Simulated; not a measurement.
Someone meant to run R2SCAN/def2-SVP on Br2Pb (SMILES [Br][Pb][Br]), singlet, at a GFN2-xTB geometry (such geometries of metal compounds can be far from the true shape) (core potentials on Pb).

Here is a job for the program.
Input:
```yaml
crystal:
  periodic: [false, false, false]
  atoms:
    - {symbol: Pb, position_ang: [0.00240630, 0.00054633, 0.75031546]}
    - {symbol: Br, position_ang: [1.12249584, -1.65311511, -0.88134668]}
    - {symbol: Br, position_ang: [-1.12813346, 1.65183512, -0.87653525]}
basis:
  gaussian:
    orbitals: def2-SVP
hamiltonian:
  xc: r2scan
magnetization: {spin_polarized: true, initial_magnetization: 2}
```

It wrote (shortened):

```
Functional definition: r2SCAN
986 factors; their error is unknown
mean field evaluation 1: about -145326.2109 eV, gradient 6.8e0 eV
mean field evaluation 2: about -145325.8515 eV, gradient 9.0e0 eV
mean field evaluation 4: about -145326.5041 eV, gradient 4.4e-1 eV
mean field evaluation 8: about -145326.3939 eV, gradient 3.0e-2 eV
mean field evaluation 16: about -145326.3940 eV, gradient 2.0e-5 eV
mean field evaluation 32: about -145325.7818 eV, gradient 1.4e-2 eV
mean field evaluation 64: about -145325.8110 eV, gradient 7.7e-1 eV
mean field evaluation 96: about -145326.0859 eV, gradient 5.9e0 eV
mean field -145326.39395747 eV, -5340.6464721690 hartree, gradient 2.0e-5 eV, S^2 2.005848; 15 other end points of the search recorded, 0 dependent functions left out
reference -145326.39396862 eV, -5340.6464725791 hartree; 47, 45 occupied and 43, 45 virtual orbitals, 986 factors
Total energy: -145326.39396862 eV, -5340.6464725791 hartree
```

Task: Find the mistake and give the fix.

Result: 2 unpaired electrons were typed, another state of the same parity. The run ends without an error, but with the wrong result: -5340.64647 Eh against -5340.75556 Eh for the correct input (68.5 kcal/mol). Signs: <S^2> 2.01 in place of 0.00. Mend: 0.
```diff
   xc: r2scan
-magnetization: {spin_polarized: true, initial_magnetization: 2}
```
